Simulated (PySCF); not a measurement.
Species: C₇H₁₂N₂Si.
Bonds: C1–N2, N2–Si3, N2–C4, C4–C5, C5–C6 (aromatic), C6–C7 (aromatic), C7–N8 (aromatic), N8–C9 (aromatic), C9–C10 (aromatic), C5–C10 (aromatic). Hydrogens: H11, H12, H13 on C1; H14, H15, H16 on Si3; H17, H18 on C4; H19 on C6; H20 on C7; H21 on C9; H22 on C10.

Probes without a nucleus sit at each ring's centroid and 1 Å off its mean plane on both sides; NICS is minus the shielding there, NICSzz its component along the normal. Level: GIAO KT3/pcSseg-1 (PySCF, non-relativistic, gas phase) on the PBE0-D3(BJ)/def2-SVP geometry, one conformer.

Ring bond lengths (Å): C5–C6 1.396, C6–C7 1.394, C7–N8 1.331, N8–C9 1.330, C9–C10 1.394, C10–C5 1.396.

Question: What do the NICS probes read (ppm)?

Answer: 
| ring | type | NICS(0) | NICS(1), two faces | NICS(1)zz, two faces | rms pucker (Å) | centre to ring atoms, mean (Å) |
| --- | --- | --- | --- | --- | --- | --- |
| C5–C6–C7–N8–C9–C10 | 6-membered ring with N; formal bonds all aromatic | -7.3 | -10.6 / -10.7 | -26.8 / -26.8 | 0.00 | 1.37 |

Question: What can be read from them?

Answer: 
- C5–C6–C7–N8–C9–C10: mean NICS(1)zz -26.8 ppm, shielded. For a flat ring without four-coordinate atoms the NICS criterion counts such a value as aromatic.

Question: What does the geometric index give? HOMA = 1 − mean of α(R − Ropt)² over the ring bonds, with Krygowski's 1993 parameters (CC: Ropt 1.388 Å, α 257.7 Å⁻²; CN: Ropt 1.334 Å, α 93.52 Å⁻²).

Answer: 
- C5–C6–C7–N8–C9–C10: HOMA 0.99; the largest term is that of C10–C5, α(R − Ropt)² = 0.02. The geometric and the magnetic index point the same way.

Question: What field does 1 T along the ring normal induce along that normal at the first NICS(1) probe listed for ring C5–C6–C7–N8–C9–C10, 1 Å off the ring?

Answer: NICSzz × B0 = -26.8 ppm × 1 T = -27 μT, against the applied field.

Question: What are the shieldings of the ring atoms and their hydrogens in the same run (means over atoms taken as equivalent)?

Answer: 
| atoms | environment | σ isotropic (ppm) | principal values of the symmetric part, first atom (ppm) |
| --- | --- | --- | --- |
| C5 | substituted aromatic carbon | 42.4 | -48.5, 8.6, 167.3 |
| C6 (×2) | aromatic CH carbon | 66.7 | -34.3, 61.6, 175.0 |
| C7 (×2) | aromatic CH next to a ring nitrogen | 39.5 | -59.8, 40.5, 137.3 |
| N8 | pyridine-type nitrogen | -66.7 | -345.6, -138.8, 284.5 |
| H19 (×2) | aromatic hydrogen | 24.41 | 20.6, 22.0, 29.9 |
| H20 (×2) | aromatic hydrogen | 22.88 | 18.8, 22.5, 27.3 |

Question: How do the values depend on the level or the medium?

Answer: 
```
             level  NICS(0), C5–C6–C7–N8–C9–C10  mean NICS(1)zz, C5–C6–C7–N8–C9–C10
 KT3/pcSseg-1, gas                         -7.3                               -26.8
PBE0/pcSseg-1, gas                         -7.2                               -27.8
```

The geometry is the same throughout.

The values belong to the conformer `[CH3:1][N:2]([SiH3:3])[CH2:4][c:5]1[cH:6][cH:7][n:8][cH:9][cH:10]1`: C1–N2–C4–C5 -70°, N2–C4–C5–C6 -32°.

Wall time of the runs with 22 atoms in the input: PBE0/pcSseg-1 NMR shielding, 51 s; KT3/pcSseg-1 NMR shielding, 75 s. They ran on one thread of Arm Neoverse V1. This isn't a like-for-like benchmark. The hosts were shared with other jobs, which can slow a run.
